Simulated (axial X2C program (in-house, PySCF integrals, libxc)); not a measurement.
# Which molecule has these constants?

Calculated with an in-house all-electron X2C program for linear molecules (integrals from PySCF), spin-free (one-electron X2C) or two-component (2c: spin–orbit coupling with atomic mean-field Coulomb and Gaunt terms, which also bring small scalar terms), in Dyall basis sets with cores contracted in-house; open shells are unrestricted.

A two-component CCSD(T) calculation in a Dyall 3-zeta basis gave Re = 2.478 Å, ωe = 375.4 cm⁻¹, De = 2.09 eV, Ω = 0.

**Question.** Which molecule is it?
A. MgAt⁺
B. MgBr⁺
C. MgI⁺
D. MgF⁺
E. MgCl⁺

**Answer.** C. The others have MgAt⁺ 2.615 Å and 299.4 cm⁻¹ (Ω = 0); MgCl⁺ 2.119 Å and 555.7 cm⁻¹ (Ω = 0); MgBr⁺ 2.261 Å and 449.5 cm⁻¹ (Ω = 0); MgF⁺ 1.701 Å and 832.2 cm⁻¹ (Ω = 0).

Frozen shells (counts by l): MgI⁺ I 4s3p2d, Mg 2s1p, 8 electrons correlated; MgAt⁺ At 5s4p3d1f, Mg 2s1p, 8 electrons correlated; MgCl⁺ Cl 2s1p, Mg 2s1p, 8 electrons correlated; MgBr⁺ Br 3s2p1d, Mg 2s1p, 8 electrons correlated; MgF⁺ Mg 2s1p, F 1s, 8 electrons correlated. Coupled cluster in natural virtuals with an MP2 remainder. Where the outer core of a metal is frozen, bonds come out longer and ionisation energies lower.

Each entry is the lowest single determinant of a limited PBE0 search at one distance. De goes to single-determinant-based atoms at the same level (for ions the charge split of lowest energy) and is withheld (n/a) where an atom does not fit its ground term or J level. Main or longest-lived isotopes.

Time and hardware: 5 timed runs behind this (inputs of 2 atoms) needed 8.8 to 20 s of wall time each (median 11 s), on one thread of Arm Neoverse V1 or Arm Neoverse V2. The hosts were shared, so the times are rough.
